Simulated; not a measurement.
All-electron atom: Bh I in [Hg] 5f14 6p5.75 6d5 7s2 7p0.25 (fractional occupations, a model configuration). Method: Dirac Kohn-Sham, PBEsol, spin-unpolarised, spherical densities, finite nucleus; open shells fill j = l - 1/2 first; Fermi nuclear charge, rms radius 5.97 fm (estimated from 0.836 A^(1/3) + 0.57 fm); computed with a radial shooting solver on a logarithmic mesh with Libxc functionals.

Spin-orbit splittings of the eigenvalues, e(l+1/2) - e(l-1/2), with zeta = 2 splitting/(2l+1) and mean radii in bohr:

| shell | occ. | splitting (eV) | zeta (eV) | <r> j=l-1/2 | <r> j=l+1/2 |
|---|---|---|---|---|---|
| 2p | 6 | 8386 | 5591 | 0.03455 | 0.04706 |
| 3p | 6 | 2006 | 1337 | 0.1074 | 0.1297 |
| 3d | 10 | 362.2 | 144.9 | 0.1108 | 0.1171 |
| 4p | 6 | 560.8 | 373.9 | 0.2446 | 0.2860 |
| 4d | 10 | 94.84 | 37.94 | 0.2781 | 0.2894 |
| 4f | 14 | 27.34 | 7.812 | 0.2696 | 0.2749 |
| 5p | 6 | 154.5 | 103.0 | 0.5078 | 0.5920 |
| 5d | 10 | 22.37 | 8.949 | 0.6345 | 0.6614 |
| 5f | 14 | 4.089 | 1.168 | 0.8216 | 0.8440 |
| 6p | 5.75 | 27.72 | 18.48 | 1.146 | 1.403 |
| 6d | 5 | 1.664 | 0.6656 | 2.084 | 2.292 |
| 7p | 0.25 | 1.532 | 1.022 | 3.839 | 5.389 |

Timing: the run behind this needed 0.22 s of wall time on one thread (processor not recorded).
